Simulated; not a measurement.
One change: `[SiH3]O[CH2][AlH][Cl]` becomes `CO[SiH3]`.

PBE0-D4/def2-TZVP geometries, multiplicity 1. Each molecule was computed in one conformer, which needn't be the lowest.

| property | `[SiH3]O[CH2][AlH][Cl]` |
| --- | --- |
| HOMO energy (ωB97M-V/def2-TZVPP) / eV | -9.83 |
| HOMO–LUMO gap (PBE/def2-TZVPP) / eV | 4.21 |
| HOMO–LUMO gap (ωB97M-V/def2-TZVPP) / eV | 10.40 |
| LUMO energy (PBE0/def2-TZVPP) / eV | -1.22 |
| size of the dipole moment (PBE/def2-TZVPP) / D | 2.01 |
| HOMO energy (PBE0/def2-TZVPP) / eV | -7.59 |

Task: What does the change do to each property? (Estimate.)

Result: Computed: 
```
                                      property  `CO[SiH3]`  shift
         HOMO energy (ωB97M-V/def2-TZVPP) / eV      -10.56  -0.73
           HOMO–LUMO gap (PBE/def2-TZVPP) / eV        6.08   1.87
       HOMO–LUMO gap (ωB97M-V/def2-TZVPP) / eV       12.51   2.11
            LUMO energy (PBE0/def2-TZVPP) / eV        0.29   1.51
size of the dipole moment (PBE/def2-TZVPP) / D        1.04  -0.97
            HOMO energy (PBE0/def2-TZVPP) / eV       -8.19  -0.60
```

With PBE0 the HOMO falls by 0.60 eV and the LUMO rises by 1.51 eV, so the gap widens by about 2.11 eV. PBE moves the HOMO by -0.39 eV and ωB97M-V by -0.73 eV. Dipoles are sizes alone; their direction can turn.

Positive LUMOs are unbound, so they and the gaps depend on the basis.

Wall-clock times of runs on species here (9 to 11 atoms): PBE0-D4/def2-TZVPP single point (2 runs), 2.6 to 3.3 s each on 2 to 4 threads; B97M-V/def2-TZVPP single point, 8.5 s on 2 threads; PBE0-D4/def2-TZVP relaxation (2 runs), 15 to 42 s each on 2 to 4 threads; PBE0-D4/def2-TZVP vibrational analysis, 80 s on 2 threads. The processor was Arm Neoverse V2 (where recorded). Some hosts were shared with other jobs. The program was a development build.
